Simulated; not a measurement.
Reactions of CH3BClFO (`BOC(F)Cl`).

Isolated molecules relaxed with PBE0-D4/def2-TZVP; ΔE leaves out vibrations. CCSD(T)/CBS adds triple-zeta CCSD(T) − MP2 to the extrapolated MP2 energy (def2 sets, frozen cores). This one scheme is used for every species, atoms too. DFT in def2-TZVPP. No spin–orbit coupling; open shells (•) take unrestricted orbitals. Spin–orbit coupling would lower the free atoms: a little for B, C, Cl, F, O. Each species was taken in one conformer, which may not be the lowest.

```tsv
reaction	B2PLYP (kJ/mol)	HF/CBS(def2) (kJ/mol)	CCSD/CBS(def2) (kJ/mol)	CCSD(T)/CBS(def2) (kJ/mol)
`BOC(F)Cl` + `[OH][AlH][CH2]S` → `B[O][AlH][CH2]S` + `OC(F)Cl`	-17	-24	-15	-14
`BOC(F)Cl` → B• + C• + Cl• + F• + 3 H• + O•	2949	2137	2915	2971
`BOC(F)Cl` + H₂ → `BOCF` + HCl	-78	-97	-82	-76
`BOC(F)Cl` + HCl → `FC(Cl)Cl` + `BO`	16	30	17	15
`BOC(F)Cl` + `FC([SiH3])S` → `BSC(F)[SiH3]` + `OC(F)Cl`	32	45	33	30
`BOC(F)Cl` + `OB(S)Cl` → `BSB(O)Cl` + `OC(F)Cl`	54	65	52	50
```

Largest T1 diagnostic: 0.014, for `BSC(F)[SiH3]`.

Wall times of runs on species here: PBE0-D4/def2-TZVP vibrational analysis (12 runs), 0.15 s to 2.7 min each. They ran on 2 to 4 threads of various Arm Neoverse and Intel Xeon processors (where recorded). Some shared hosts; development build.
